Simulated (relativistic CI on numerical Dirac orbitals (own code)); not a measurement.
## Calculated levels, Th19+

These numbers are calculated, not measured: Dirac-Coulomb-Breit CI, KLI orbitals optimised for each configuration, a model potential for QED, unscaled Slater integrals (own radial code, finite nucleus).

Configuration list (outside the closed core [Kr] 4d10 4f14): 5s2.5p6.5d3, 5s2.5p6.5d2.5f, 5s2.5p5.5d4, 5s2.5p6.5d2.6s, 5s2.5p6.5d2.5g, 5s.5p6.5d4, 5s2.5p6.5d2.6p, 5s2.5p6.5d.5f.6s, 5s2.5p6.5d.6s.6p, 5s2.5p6.5d2.6d, 5s2.5p6.5d.5f2, 5s2.5p6.5f3, 5s2.5p6.5f2.6s, 5s2.5p6.5f2.5g, 5s2.5p6.5f2.6p, 5s2.5p6.5d.6s2, 5s2.5p6.5f.6s2, 5s2.5p6.5g.6s2, 5s2.5p6.6s2.6p, 5s2.5p6.5d.5g2, 5s2.5p6.5f.5g2, 5s2.5p6.5g2.6s, 5s2.5p6.5g3, 5s2.5p6.5g2.6p, 5s2.5p6.5d.5f.6p, 5s2.5p6.5f.6s.6p, 5s2.5p6.5f.5g.6p, 5s2.5p6.5f.6p2, 5p6.5d5, 5p5.5d6. Double excitations out of closed p, d and f shells are left out; levels of such configurations are missing from the list, as are those of other unlisted configurations, and high levels can miss mixing partners. These lack a partner that the ground configuration has and come out too high: 5s2.5p6.5d2.6d.

The lowest level is 5s2.5p6.5d3 4F_3/2, with 52 % of that term; Hund's rules for 5s2.5p6.5d3 give 4F with J = 3/2, in agreement.

```tsv
No.	Configuration	Term	J	E (cm⁻¹)	%	Lifetime (s)	jj configuration (%)
1	5s2.5p6.5d3	4F	3/2	0	52		5d3/2^3 (96)
2	5s2.5p6.5d3	4F	5/2	55811	85	2.17e-04	5d3/2^2 5d5/2 (98)
3	5s2.5p6.5d3	4P	3/2	66541	40	2.61e-04	5d3/2^2 5d5/2 (97)
4	5s2.5p6.5d3	2G	7/2	73179	44	1.08e-02	5d3/2^2 5d5/2 (92)
5	5s2.5p6.5d3	4P	1/2	74877	61	6.86e-04	5d3/2^2 5d5/2 (99)
6	5s2.5p6.5d3	2G	9/2	76194	43	4.35e+00	5d3/2^2 5d5/2 (97)
7	5s2.5p6.5d3	4P	5/2	109075	51	9.53e-04	5d3/2^2 5d5/2 (84)
8	5s2.5p6.5d3	4F	7/2	128515	56	1.06e-04	5d3/2 5d5/2^2 (95)
9	5s2.5p6.5d3	4F	9/2	136230	53	1.86e-04	5d3/2 5d5/2^2 (94)
10	5s2.5p6.5d3	4P	3/2	141970	41	8.17e-05	5d3/2 5d5/2^2 (99)
11	5s2.5p6.5d3	2P	1/2	146690	61	1.32e-04	5d3/2 5d5/2^2 (99)
12	5s2.5p6.5d3	2D	5/2	152704	49	1.76e-04	5d3/2 5d5/2^2 (84)
13	5s2.5p6.5d3	2H	11/2	154533	100	4.17e-04	5d3/2 5d5/2^2 (100)
14	5s2.5p6.5d3	2D	5/2	163141	43	2.54e-04	5d3/2 5d5/2^2 (95)
15	5s2.5p6.5d3	2F	7/2	167719	83	3.10e-04	5d3/2 5d5/2^2 (97)
16	5s2.5p6.5d3	2D	3/2	193753	61	1.22e-04	5d3/2 5d5/2^2 (80)
17	5s2.5p6.5d3	2G	9/2	206901	54	8.33e-05	5d5/2^3 (96)
18	5s2.5p6.5d3	2D	3/2	230359	62	7.93e-05	5d5/2^3 (81)
19	5s2.5p6.5d3	2D	5/2	246643	63	5.61e-05	5d5/2^3 (92)
20	5p5.5d4(3P)	4P°	3/2	733485	22	6.58e-10	5p3/2^3 5d3/2^4 (87)
21	5p5.5d4(5D)	6D°	5/2	772471	38	5.80e-10	5p3/2^3 5d3/2^3 5d5/2 (86)
22	5p5.5d4(5D)	6D°	7/2	786475	37	6.06e-10	5p3/2^3 5d3/2^3 5d5/2 (71)
23	5p5.5d4(5D)	6D°	1/2	790176	30	1.63e-10	5p3/2^3 5d3/2^3 5d5/2 (91)
24	5p5.5d4(3F)	4F°	9/2	791985	29	9.86e-10	5p3/2^3 5d3/2^3 5d5/2 (78)
25	5p5.5d4(3P)	2D°	3/2	797247	26	5.11e-10	5p3/2^3 5d3/2^3 5d5/2 (88)
26	5p5.5d4(1G)	2G°	7/2	807782	24	6.88e-10	5p3/2^3 5d3/2^3 5d5/2 (89)
27	5p5.5d4(3F)	4G°	11/2	809088	37	1.76e-09	5p3/2^3 5d3/2^3 5d5/2 (88)
28	5p5.5d4(3F)	4D°	3/2	817172	24	3.95e-10	5p3/2^3 5d3/2^3 5d5/2 (77)
29	5p5.5d4(5D)	4F°	5/2	817998	31	2.66e-10	5p3/2^3 5d3/2^3 5d5/2 (88)
30	5p5.5d4(3F)	4D°	5/2	827070	28	2.44e-10	5p3/2^3 5d3/2^3 5d5/2 (75)
31	5p5.5d4(5D)	6F°	9/2	835690	23	8.21e-10	5p3/2^3 5d3/2^3 5d5/2 (60)
32	5p5.5d4(3F)	4F°	7/2	839655	30	4.91e-10	5p3/2^3 5d3/2^3 5d5/2 (64)
33	5p5.5d4(3H)	4G°	5/2	844341	40	2.68e-11	5p3/2^3 5d3/2^3 5d5/2 (52)
34	5p5.5d4(5D)	6D°	9/2	845097	29	1.87e-09	5p3/2^3 5d3/2^2 5d5/2^2 (56)
35	5p5.5d4(1D)	2F°	7/2	846492	24	3.31e-10	5p3/2^3 5d3/2^2 5d5/2^2 (57)
36	5p5.5d4(5D)	6D°	3/2	849829	20	1.62e-10	5p3/2^3 5d3/2^2 5d5/2^2 (87)
37	5p5.5d4(3F)	4D°	1/2	852038	40	3.85e-10	5p3/2^3 5d3/2^2 5d5/2^2 (95)
38	5d2(3F).6s	4F	3/2	853091	79	8.22e-08	5d3/2^2 6s (98)
39	5p5.5d4(3H)	4H°	11/2	856911	29	1.15e-09	5p3/2^3 5d3/2^2 5d5/2^2 (90)
40	5d2(3F).6s	4F	5/2	858865	43	6.18e-08	5d3/2^2 6s (98)
41	5p5.5d4(3D)	4D°	7/2	863169	35	1.44e-10	5p3/2^3 5d3/2^2 5d5/2^2 (90)
42	5p5.5d4(3G)	4F°	5/2	864347	29	2.55e-10	5p3/2^3 5d3/2^2 5d5/2^2 (83)
43	5p5.5d4(3D)	4P°	3/2	867681	27	9.97e-11	5p3/2^3 5d3/2^2 5d5/2^2 (79)
44	5p5.5d4(3G)	4H°	13/2	869046	50	7.16e-10	5p3/2^3 5d3/2^2 5d5/2^2 (96)
45	5p5.5d4(5D)	4D°	1/2	869210	27	7.36e-12	5p3/2^3 5d3/2^3 5d5/2 (71)
```

Energies count from the lowest computed level; ° marks odd parity; lifetimes are radiative, by E1, M1, E2, M2, E3 decay to levels of this space only. Percentages are summed over parent terms; the parents shown are those of the largest component, closed shells are left out there. Filled j subshells are mostly left out of the jj labels.

The mean weight of the leading LS term, summed over parents, in these 45 levels is 43 %, and that of the leading jj configuration (from the same eigenvectors) 86 %, so jj coupling describes them better and the LS labels are nominal.

At this charge energies of transitions that change n are usually good to better than 1 %, and those within a shell (Δn = 0) to a few per cent. Terms inside the open d or f shell come out 10 to 20 % too wide with unscaled integrals.

LS names give the leading component of a level, which can be under half, so a name can repeat, a term be missing and a line seem to break the LS rules.

The run behind this needed 2.8 s (wall time) on one thread of Arm Neoverse V2. The host was shared, so the time is rough.
